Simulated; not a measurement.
Geometry optimisation, RHF/6-31G*.

The input (input.yaml):

```yaml
crystal:
  periodic: [false, false, false]
  atoms:
    - { symbol: Al, position_ang: [-0.00029, 0.121363, -0.08223] }
    - { symbol: H, position_ang: [-0.118872, 0.17157, 1.48815] }
    - { symbol: C, position_ang: [1.801312, 0.076791, -0.899102] }
    - { symbol: H, position_ang: [2.082488, -0.974154, -0.994256] }
    - { symbol: H, position_ang: [1.751037, 0.440982, -1.924555] }
    - { symbol: C, position_ang: [2.916717, 0.821454, -0.142793] }
    - { symbol: H, position_ang: [3.886815, 0.67744, -0.610818] }
    - { symbol: H, position_ang: [2.732849, 1.892567, -0.111332] }
    - { symbol: H, position_ang: [3.001989, 0.482137, 0.886036] }
    - { symbol: C, position_ang: [-1.702565, 0.090996, -1.096531] }
    - { symbol: H, position_ang: [-2.269363, -0.779916, -0.763112] }
    - { symbol: H, position_ang: [-2.304534, 0.944322, -0.778598] }
    - { symbol: C, position_ang: [-1.599284, 0.077224, -2.630982] }
    - { symbol: H, position_ang: [-2.577437, 0.023128, -3.101247] }
    - { symbol: H, position_ang: [-1.110003, 0.971444, -3.00715] }
    - { symbol: H, position_ang: [-1.023778, -0.773135, -2.985037] }
    - { symbol: Cl, position_ang: [0.054043, -2.830709, 1.669861] }
    - { symbol: H, position_ang: [-0.050724, -1.587504, 2.108897] }
basis:
  gaussian: { orbitals: "6-31G*" }
hamiltonian:
  xc: hf
relax:
  f_tol: 0.03
  max_steps: 50
```

Command:

```bash
$ dft run input.yaml --threads 2 --pin off --max-ram 3072MiB --backend cpu --events-out ev --progress --plain --runs-dir out
```

Task: Where does it end, and by what steps?

Result: The run converged. The force dipped under the threshold on the way, but the program's further checks kept it going. After 32 steps the energy has fallen by 0.152 eV; H5 moved furthest, 0.89 Å.

```csv
step,energy less start (eV),largest force component (eV/Å),accepted
0,0.0000,1.534,yes
2,-0.1050,0.749,yes
4,0.1311,1.337,no
6,-0.1272,0.419,no
8,-0.1328,0.055,yes
10,-0.1353,0.247,yes
12,-0.1377,0.128,yes
14,-0.1400,0.083,yes
16,-0.1418,0.085,yes
18,-0.1341,0.339,no
20,-0.1443,0.012,yes
22,-0.1458,0.140,no
24,-0.1480,0.056,yes
26,-0.1490,0.082,yes
28,-0.1506,0.013,yes
30,-0.1514,0.055,yes
32,-0.1520,0.011,yes
```

```xyz
18
Properties=species:S:1:pos:R:3
Al -0.049 0.472 -0.089
H -0.168 0.878 1.454
C 1.731 0.473 -0.966
H 1.822 -0.423 -1.582
H 1.747 1.298 -1.682
C 2.954 0.586 -0.040
H 3.887 0.605 -0.597
H 2.917 1.491 0.561
H 3.010 -0.252 0.650
C -1.727 0.205 -1.113
H -2.372 -0.472 -0.551
H -2.265 1.156 -1.113
C -1.590 -0.298 -2.560
H -2.556 -0.396 -3.050
H -0.990 0.378 -3.163
H -1.110 -1.272 -2.601
Cl 0.173 -2.509 1.141
H 0.058 -2.072 2.326
```

Whether the end is a true minimum wasn't checked by a vibrational analysis.

The run took 89 s on 2 threads of Arm Neoverse V1, on a shared host, peak memory 0.3 GiB.
